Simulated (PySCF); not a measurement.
Metadifluorobenzene, C6H4F2.
Atom-mapped SMILES: `[F:1][c:2]1[cH:3][cH:4][cH:5][c:6]([F:7])[cH:8]1` (hydrogens: H9 on C3; H10 on C4; H11 on C5; H12 on C8)

The same species was optimised twice, with GFN2-xTB and with PBE0-D3(BJ)/def2-SVP (PySCF), and the same property calculations (PySCF, gas phase) were run on both structures.

```
  coordinate  GFN2-xTB  PBE0-D3(BJ)/def2-SVP  change
   C6–F7 (Å)     1.345                 1.330  -0.015
   F1–C2 (Å)     1.345                 1.330  -0.015
   C3–C4 (Å)     1.384                 1.394  +0.010
   C4–C5 (Å)     1.384                 1.393  +0.009
   C6–C8 (Å)     1.383                 1.390  +0.007
   C2–C8 (Å)     1.383                 1.390  +0.007
   C2–C3 (Å)     1.384                 1.390  +0.006
   C5–C6 (Å)     1.384                 1.390  +0.006
C3–C4–C5 (°)     120.7                 121.1    +0.4
C2–C8–C6 (°)     117.3                 117.7    +0.4
C4–C5–C6 (°)     118.8                 118.5    -0.3
C2–C3–C4 (°)     118.8                 118.5    -0.3
C3–C2–C8 (°)     122.2                 122.1    -0.1
F1–C2–C3 (°)     119.2                 119.3    +0.1
C5–C6–C8 (°)     122.2                 122.1    -0.1
F7–C6–C8 (°)     118.6                 118.7    +0.1
```

Rotational constants: A = 3774, B = 1763, C = 1202 MHz (GFN2-xTB) against A = 3759, B = 1763, C = 1200 MHz (PBE0-D3(BJ)/def2-SVP). Point groups within 0.08 Å: C2v and C2v.

On the GFN2-xTB structure: HOMO (eV) -7.46 [PBE0/pcSseg-1]; LUMO (eV) -0.68 [PBE0/pcSseg-1]; dipole (D) 1.53 [PBE0/pcSseg-1]; GIAO shielding of F1/F7 (mean) (ppm) 281.8 [PBE0/pcSseg-1]; GIAO shielding of C2/C6 (mean) (ppm) 13.3 [PBE0/pcSseg-1]; GIAO shielding of C3/C5 (mean) (ppm) 70.2 [PBE0/pcSseg-1]; GIAO shielding of C4 (ppm) 50.6 [PBE0/pcSseg-1]; GIAO shielding of C8 (ppm) 77.0 [PBE0/pcSseg-1].

Task: What do these properties become on the PBE0-D3(BJ)/def2-SVP structure?

Result: 
```
                                    property          level  on GFN2-xTB  on PBE0-D3(BJ)/def2-SVP  change
                                   HOMO (eV)  PBE0/pcSseg-1        -7.46                    -7.39   +0.07
                                   LUMO (eV)  PBE0/pcSseg-1        -0.68                    -0.68    0.00
                                  dipole (D)  PBE0/pcSseg-1         1.53                     1.42   -0.11
energy, GFN2-xTB geometry as zero (kcal/mol)  PBE0/pcSseg-1          0.0                     -0.1    -0.1
        GIAO shielding of F1/F7 (mean) (ppm)  PBE0/pcSseg-1        281.8                    283.2    +1.4
        GIAO shielding of C2/C6 (mean) (ppm)  PBE0/pcSseg-1         13.3                     13.1    -0.2
        GIAO shielding of C3/C5 (mean) (ppm)  PBE0/pcSseg-1         70.2                     68.7    -1.5
                  GIAO shielding of C4 (ppm)  PBE0/pcSseg-1         50.6                     48.3    -2.3
                  GIAO shielding of C8 (ppm)  PBE0/pcSseg-1         77.0                     75.8    -1.2
```

The heavy atoms differ by 0.008 Å rms after alignment. Among bonds between heavy atoms F1–C2 and C6–F7 change most and about equally (-0.015 Å). Changes are differences of the printed values. Neither structure is proved a minimum here.

Wall time of the runs with 12 atoms in the input: PBE0/pcSseg-1 NMR shielding (2 runs), 15 to 21 s each; PBE0-D3(BJ)/def2-SVP geometry optimisation, 34 s. They ran on one thread (processor not recorded). The times give a sense of scale, and aren't a controlled comparison.
